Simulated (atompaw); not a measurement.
# Scattering properties, PAW (atompaw) potential for silver (Ag)

```json
{"Element": "Ag (Z = 47)", "Generator": "atompaw 4.2.0.5", "Type": "PAW", "Functional": "PBE", "Relativity": "scalar-relativistic", "Frozen core": "[Ar] 3d10", "Valence charge": "19", "Reference configuration": "4s2 4p6 4d10 5s1 5p0", "Partial waves": "4s (bound): rc 1.25 bohr; 5s (bound): rc 2.00 bohr; 4p (bound): rc 1.40 bohr; 5p (bound, empty): rc 2.00 bohr; 4d (bound): rc 2.00 bohr; 4d channel at 3.75 Ry: rc 2.00 bohr", "Local potential": "vpsmatchnc scheme with l = 3 at 0 Ry, radius 1.60 bohr", "Core correction": "smooth core density matched at 1.00 bohr", "Augmentation charge": "sinc compensation charge, radius 1.50 bohr; PAW radius 2.00 bohr; waves and projectors: custom rrkj vanderbiltortho"}
```

The phase is arctan(r·u′/u) with u = r·R(r), unwrapped; energies in Ry, scanned from -9 to 5 Ry. A pole is an energy at which the radial function vanishes at the test radius. The pseudo phase is shifted by a multiple of π to meet the all-electron one at the reference energy, and phase errors are pseudo minus all-electron; the curves can meet again beyond the range given. Levels narrower than the energy grid can be missing from the lists of poles.

| channel | radius (bohr) | reference energy (Ry) | poles, all-electron | poles, pseudo | unbroken range about the reference energy with phases within 0.05 rad | phase error 1 Ry above the reference energy (rad) |
| --- | --- | --- | --- | --- | --- | --- |
| s | 2.02 | -0.32 | -6.89 | -6.89, -1.36 | above -1.2 | +0.036 |
| p | 2.02 | -0.05 | -4.09 | -4.10, 3.18 | below 1.1 | -0.027 |
| d | 2.02 | -0.55 | 0.22 | 0.21 | the whole range | -0.001 |

Note: ghost state, extra bound levels that the all-electron valence spectrum of the same l lacks: s at -18.9 eV. A true bound ghost makes a file unfit for plane-wave use.

Phases in the p channel:

```tsv
E (Ry)	all-electron	pseudo
-9.00	1.391	1.387
-8.52	1.384	1.381
-8.04	1.377	1.373
-7.56	1.368	1.363
-7.08	1.357	1.352
-6.60	1.343	1.338
-6.12	1.324	1.319
-5.64	1.294	1.288
-5.16	1.232	1.226
-4.68	0.942	0.929
-4.20	-1.485	-1.486
-3.72	-1.694	-1.697
-3.24	-1.755	-1.758
-2.76	-1.792	-1.796
-2.28	-1.825	-1.828
-1.80	-1.858	-1.861
-1.32	-1.896	-1.899
-0.84	-1.943	-1.945
-0.36	-2.005	-2.006
0.12	-2.094	-2.094
0.60	-2.229	-2.236
1.08	-2.457	-2.502
1.56	-2.854	-3.061
2.04	-3.418	-3.860
2.52	-3.897	-4.361
3.00	-4.181	-4.632
3.48	-4.346	-4.837
3.96	-4.449	-5.073
4.44	-4.520	-5.480
4.92	-4.571	-6.258
```

The atompaw run behind this needed 4.5 s of wall time on one thread (processor not recorded).
